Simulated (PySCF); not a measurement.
# Bonding in `CB(C)[NH3+]`

Compound: C2H9BN (charge +1).
Atom-mapped SMILES: `[CH3:1][B:2]([CH3:3])[NH3+:4]` (hydrogens: H5, H6, H7 on C1; H8, H9, H10 on C3; H11, H12, H13 on N4)

Geometry (PBE0-D3(BJ)/def2-SVP, Å), atoms numbered from 1 in this order:
```xyz
13
C2H9BN angstrom
C     -0.6559    1.4220    0.0084
B      0.0736    0.0649   -0.0065
C      1.5817   -0.2257    0.1072
N     -0.8664   -1.1994   -0.0975
H     -0.9095    1.6323    1.0688
H     -0.0134    2.2517   -0.3168
H     -1.6077    1.4551   -0.5449
H      1.8848    0.0530    1.1369
H      2.1612    0.4534   -0.5390
H      1.9084   -1.2611   -0.0654
H     -1.8152   -1.0354    0.2602
H     -0.9727   -1.4518   -1.0913
H     -0.4773   -2.0291    0.3665
```

Bond orders from the PBE0/pcSseg-1 density (PySCF). Geometry: PBE0-D3(BJ)/def2-SVP; no solvent, vibrations or thermal averaging.

Question: How far do the computed orders between heavy atoms stray from the drawn ones?

Answer: The largest departure is 0.269, at B2–N4 (drawn single, 0.731). Drawn single, order above 1.12: C1–B2 (1.153) and B2–C3 (1.156). Drawn single, order below 0.88: B2–N4 (0.731). The SMILES, with its formal charges, is one Lewis structure only.

Question: Give the Mayer order of every bond between heavy atoms, beside its length.

Answer: 
```json
{"bond": "C1–B2", "drawn as": "single", "length (Å)": "1.541", "Mayer order": "1.153"}
{"bond": "B2–C3", "drawn as": "single", "length (Å)": "1.540", "Mayer order": "1.156"}
{"bond": "B2–N4", "drawn as": "single", "length (Å)": "1.578", "Mayer order": "0.731"}
```

Question: And the bonds to hydrogen?

Answer: C–H: 0.89 to 0.94 (6 bonds); H–N: 0.91 (3 bonds).

Question: Sum the orders of all bonds at each heavy atom with more than one neighbour and set the sums beside the valence in the SMILES.

Answer: C1 3.908 (drawn 4), B2 3.040 (drawn 3), C3 3.907 (drawn 4), N4 3.470 (drawn 4). Orders between atoms that aren't bonded are not in these sums.

For a closed shell the Mayer order of atoms A and B is Σ (PS)μν (PS)νμ over the basis functions μ on A and ν on B, with P the density and S the overlap matrix.

Run time: the PBE0/pcSseg-1 NMR shielding run behind this (13 atoms in its input) took 7.2 s of wall time on one thread (processor not recorded).
